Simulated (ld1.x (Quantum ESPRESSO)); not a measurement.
Reading a pseudo-wave (Ac)

Columns: radius, all-electron u(r) and pseudo u(r) of the 6d shell (level -7.49 eV) of actinium in the configuration [Xe] 4f14 5d10 5f0 6s2 6p6 6d1 7s1 7p0; PW91, scalar-relativistic, RRKJ scheme, ld1.x (Quantum ESPRESSO) 7.5.

```json
{"r (bohr)": "0.132", "all-electron": "0.0712", "pseudo": "-0.0002"}
{"r (bohr)": "0.265", "all-electron": "-0.1701", "pseudo": "-0.0014"}
{"r (bohr)": "0.398", "all-electron": "-0.0661", "pseudo": "-0.0051"}
{"r (bohr)": "0.530", "all-electron": "0.1381", "pseudo": "-0.0131"}
{"r (bohr)": "0.663", "all-electron": "0.2608", "pseudo": "-0.0279"}
{"r (bohr)": "0.795", "all-electron": "0.2740", "pseudo": "-0.0517"}
{"r (bohr)": "0.928", "all-electron": "0.2082", "pseudo": "-0.0866"}
{"r (bohr)": "1.060", "all-electron": "0.1008", "pseudo": "-0.1330"}
{"r (bohr)": "1.193", "all-electron": "-0.0226", "pseudo": "-0.1904"}
{"r (bohr)": "1.325", "all-electron": "-0.1433", "pseudo": "-0.2555"}
{"r (bohr)": "1.458", "all-electron": "-0.2542", "pseudo": "-0.3250"}
{"r (bohr)": "1.590", "all-electron": "-0.3493", "pseudo": "-0.3932"}
{"r (bohr)": "1.723", "all-electron": "-0.4285", "pseudo": "-0.4563"}
{"r (bohr)": "1.855", "all-electron": "-0.4912", "pseudo": "-0.5096"}
{"r (bohr)": "1.988", "all-electron": "-0.5395", "pseudo": "-0.5518"}
{"r (bohr)": "2.120", "all-electron": "-0.5742", "pseudo": "-0.5819"}
{"r (bohr)": "2.252", "all-electron": "-0.5976", "pseudo": "-0.6016"}
{"r (bohr)": "2.385", "all-electron": "-0.6115", "pseudo": "-0.6129"}
{"r (bohr)": "2.518", "all-electron": "-0.6175", "pseudo": "-0.6176"}
{"r (bohr)": "2.650", "all-electron": "-0.6168", "pseudo": "-0.6168"}
{"r (bohr)": "2.782", "all-electron": "-0.6109", "pseudo": "-0.6109"}
{"r (bohr)": "2.915", "all-electron": "-0.6007", "pseudo": "-0.6007"}
{"r (bohr)": "3.048", "all-electron": "-0.5872", "pseudo": "-0.5872"}
{"r (bohr)": "3.180", "all-electron": "-0.5713", "pseudo": "-0.5713"}
{"r (bohr)": "3.312", "all-electron": "-0.5535", "pseudo": "-0.5535"}
{"r (bohr)": "3.445", "all-electron": "-0.5341", "pseudo": "-0.5341"}
```

Task: How many radial nodes do the two functions have?

Result: The all-electron 6d function has n − l − 1 = 3; the pseudo-wave has 0, since the states of the same l below it are removed with the core.

Task: At about which radius was the pseudo-wave matched?

Result: 2.60 bohr, where the columns begin to agree (steps of 0.13 bohr).

Task: Is the pseudo-wave norm-conserving?

Result: Yes: the RRKJ scheme keeps the norm inside the radius equal to the all-electron one, which fixes the energy derivative of the logarithmic derivative at the level.

Run time: the run behind this took 4.8 s on one thread (processor not recorded).
